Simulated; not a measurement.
Reactions of C$_{3}$H$_{7}$NSe, SMILES `C[Se]CC=N`.

Computed with an electronic-structure code on PBE0-D4/def2-TZVP structures; ΔE is electronic, products minus reactants. CCSD(T)/CBS is the MP2 limit (def2-TZVPP, def2-QZVPP) plus CCSD(T) − MP2 in def2-TZVPP, frozen cores. This one scheme is used for every species, atoms too. Open shells (•) are unrestricted, without spin–orbit coupling. Spin–orbit coupling would lower the free atoms: a little for C; clearly for Se. For Se outer-core shells are correlated without core-valence functions, so the limit isn't a true one: a few kJ/mol of doubt a bond, and 10 to 20 or more in all where bonds break to atoms. Scalar relativity is left out up to krypton. One conformer a species, not always the lowest.

```json
{"reaction": "`C[Se]CC=N` + H₂S → `N=CCS` + `C[SeH]`", "CCSD(T)/CBS(def2) (kJ/mol)": "20"}
{"reaction": "`C[Se]CC=N` + H₂O → `N=CCO` + `C[SeH]`", "CCSD(T)/CBS(def2) (kJ/mol)": "?"}
{"reaction": "`C[Se]CC=N` → `C=CC(N)[SeH]`", "CCSD(T)/CBS(def2) (kJ/mol)": "24"}
{"reaction": "`C[Se]CC=N` + H₂ → dimethyl selenide + `C=N`", "CCSD(T)/CBS(def2) (kJ/mol)": "-31"}
{"reaction": "`C[Se]CC=N` + `F[SiH2]Cl` → `C[Se][SiH](F)Cl` + `CC=N`", "CCSD(T)/CBS(def2) (kJ/mol)": "-100"}
{"reaction": "`C[Se]CC=N` + H–F → `N=CF` + dimethyl selenide", "CCSD(T)/CBS(def2) (kJ/mol)": "?"}
{"reaction": "`C[Se]CC=N` + NH₃ → `C[Se]CN` + `C=N`", "CCSD(T)/CBS(def2) (kJ/mol)": "58"}
{"reaction": "`C[Se]CC=N` → 3 C• + 7 H• + N• + Se•", "CCSD(T)/CBS(def2) (kJ/mol)": "4496"}
{"reaction": "`C[Se]CC=N` + H₂ → `C[SeH]` + `CC=N`", "CCSD(T)/CBS(def2) (kJ/mol)": "?"}
{"reaction": "`C[Se]CC=N` + `[Cl][AlH][Cl]` → `C[Se][Al]([Cl])[Cl]` + `CC=N`", "CCSD(T)/CBS(def2) (kJ/mol)": "-152"}
```

Task: Fill in the missing values. (An estimate is asked.)

Result: the program gave: `C[Se]CC=N` + H₂O → `N=CCO` + `C[SeH]`: +46.6 kJ/mol; `C[Se]CC=N` + H–F → `N=CF` + dimethyl selenide: +25.7 kJ/mol; `C[Se]CC=N` + H₂ → `C[SeH]` + `CC=N`: -52.4 kJ/mol.

Largest T1 diagnostic: 0.013, for `N=CF`.

Wall times of runs on species here (2 to 12 atoms): PBE0-D4/def2-TZVPP single point (19 runs), 0.05 to 7 s each; PBE0-D4/def2-TZVP relaxation (19 runs), 0.15 to 99 s each; CCSD(T)/def2-TZVPP single point (19 runs), 0.1 s to 7.1 min each; PBE0-D4/def2-TZVP vibrational analysis (16 runs), 0.15 s to 5.1 min each. They ran on 2 to 4 threads of various AMD EPYC and Arm Neoverse processors (where recorded). Some hosts were shared, and the program was a development build.
